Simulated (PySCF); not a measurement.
Input of a run (PBE0-D3(BJ)/def2-SVP geometry optimisation, gas phase (PySCF 2.14.0)), started from GFN2-xTB:
```
{"job": {"xc": "PBE0", "basis": "def2-SVP", "d3": "d3bj", "grid": 1, "shake": 0.01, "kind": "geom"}, "charge": 0, "multiplicity": 1}
C      3.171780     1.237810    -0.231470
C      2.066540     0.297450    -0.186380
C      1.159550    -0.510110    -0.143730
Ge    -0.249640    -1.700870    -0.061330
C     -1.972970    -0.724580    -0.330050
Ge    -2.271540     0.633520     1.072210
H      3.976190     0.939850     0.412280
H      2.811060     2.243100     0.094220
H      3.521870     1.359120    -1.236510
H     -0.104700    -2.747900    -1.123490
H     -0.253900    -2.402200     1.282370
H     -1.943840    -0.228270    -1.287710
H     -2.831740    -1.410920    -0.339650
H     -3.582950     1.350510     0.860030
H     -2.333890    -0.004250     2.432480
H     -1.180870     1.665380     1.106030
```

Output (energies in Eh, forces in Eh/bohr):
```
step   0  E = -4311.03366580  max force = 0.030546
step   1  E = -4311.03943385  max force = 0.006181
step   2  E = -4311.03983777  max force = 0.001183
step   3  E = -4311.03987046  max force = 0.000510
step   4  E = -4311.03988640  max force = 0.000453
step   5  E = -4311.03989099  max force = 0.000368
optimisation converged
```

Problem. Summarise the run.

Solution. The energy falls by 16.3 kJ/mol over 6 energy and gradient evaluations, the largest force component goes from 0.0305 to 3.7e-04 Eh/bohr, and the atoms move by 0.058 Å rms after alignment. The bond that changes most is C3–Ge4 (ends: alkyne carbon; germanium bonded to 2 C and 2 H), which lengthens by 0.051 Å. Bonds longer at the end by more than 0.005 Å: 9 of 15; shorter: 3. Among the angles that change most is Ge4–C5–H13, from 111.7° to 108.7°. The energy never rose by more than 1e-6 Eh on the way. The first step brought 93 % of the lowering.

Problem. What are the final bond lengths?

Solution. C1–C2 1.452 Å, C2≡C3 1.218 Å, C3–Ge4 1.898 Å, Ge4–C5 1.953 Å, C5–Ge6 1.958 Å, C1–H7 1.101 Å, C1–H8 1.101 Å, C1–H9 1.101 Å, Ge4–H10 1.541 Å, Ge4–H11 1.541 Å, C5–H12 1.101 Å, C5–H13 1.101 Å, Ge6–H14 1.542 Å, Ge6–H15 1.542 Å, Ge6–H16 1.539 Å. Numbering counts from 1 in the input's order; the species is `CC#[C][GeH2][CH2][GeH3]`.

The run used 170 basis functions and 41 SCF cycles in all. Time: 1.7 min of wall time; peak memory 0.74 GiB. Hardware: an Arm Neoverse V1 with one thread, shared host.

Whether it is a minimum is left open (no frequencies). One conformer, not necessarily the lowest.

Shape of the structure used: `[CH3:1][C:2]#[C:3][GeH2:4][CH2:5][GeH3:6]`: C3–Ge4–C5–Ge6 -60°.
